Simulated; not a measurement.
The gradient vanishes at this geometry of [SH3]+ (point group C3v).

```xyz
4

S      0.0000     0.0000     0.5485
H      1.1445     0.0000    -0.1828
H     -0.5723     0.9912    -0.1828
H     -0.5723    -0.9912    -0.1828
```
Charge +1, spin multiplicity 1.

Question: Is this stationary point a minimum or a saddle point for r2SCAN/def2-TZVP, restricted? Give the evidence from the Hessian.

Answer: Minimum. Vibrational wavenumbers (cm⁻¹): 1050, 1213, 1213, 2606, 2612, 2612.
